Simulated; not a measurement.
Born–Oppenheimer molecular dynamics of AlFH₆O₂Si (11 atoms, charge 0, multiplicity 1). It starts at the highest image of a converged band. Of that band: A structure lower than the first end lies on the path between it and the top, so the climb from that side starts below the end, which may itself be a saddle point or a shallow side well. A vibrational analysis at the climbing image gives one clearly imaginary mode, 433i cm⁻¹: a first-order saddle point.

These are results of RKS revPBE-D4/def2-SVP, not measurements.

* ensemble: NVE (velocity Verlet)
* time step: 0.5 fs
* steps asked: 200
* starting velocities drawn for: 300 K
* seed: 8022

First frame:

```xyz
11
Properties=species:S:1:pos:R:3
Al 0.112 0.091 0.042
F -0.009 -0.414 1.908
O 1.696 -0.391 -0.421
H 1.894 -0.661 -1.331
O -1.267 -0.330 -0.897
H -2.144 0.061 -0.767
Si 0.015 2.507 0.946
H 0.771 3.022 2.147
H 0.683 3.115 -0.266
H -1.389 3.050 1.017
H 0.019 0.666 1.876
```

(1) How far do the bonds stretch over the last three quarters of this one trajectory? (Pairs bonded in most of those frames.)

## Answers

(1) 
| bond | mean (Å) | spread (Å) | shortest | longest |
| --- | --- | --- | --- | --- |
| Al1–F2 | 1.689 | 0.073 | 1.57 | 1.82 |
| Al1–O3 | 1.723 | 0.051 | 1.62 | 1.81 |
| Al1–O5 | 1.722 | 0.039 | 1.64 | 1.79 |
| O3–H4 | 0.972 | 0.015 | 0.95 | 1.00 |
| O5–H6 | 0.972 | 0.010 | 0.95 | 0.99 |
| Si7–H8 | 1.512 | 0.020 | 1.48 | 1.55 |
| Si7–H9 | 1.518 | 0.080 | 1.40 | 1.63 |
| Si7–H10 | 1.503 | 0.010 | 1.48 | 1.52 |
| Si7–H11 | 1.509 | 0.041 | 1.44 | 1.57 |

Pairs bonded in part of these frames only: Al1–Si7 7 %, Al1–H11 7 %.

Mean temperature of the second half: 1094 K. The conserved energy stayed within 0.19 meV per atom of its start (net change 0.02 meV per atom), so the integration is sound. The kinetic energy rose, since the run started high on the potential surface and went downhill. It ends in pieces (AlFH2O2 + H4Si), so much of that is their flight and rotation, not heat. A run of 0.1 ps of so small a system gives no equilibrium averages. The orbitals stay closed-shell, which can raise the energy where a bond breaks towards radicals; this wasn't checked here.

Run time: 88 s on 4 threads of AMD EPYC 9R45 96-Core Processor (Zen 5), with other jobs on the host, peak memory 0.17 GiB.
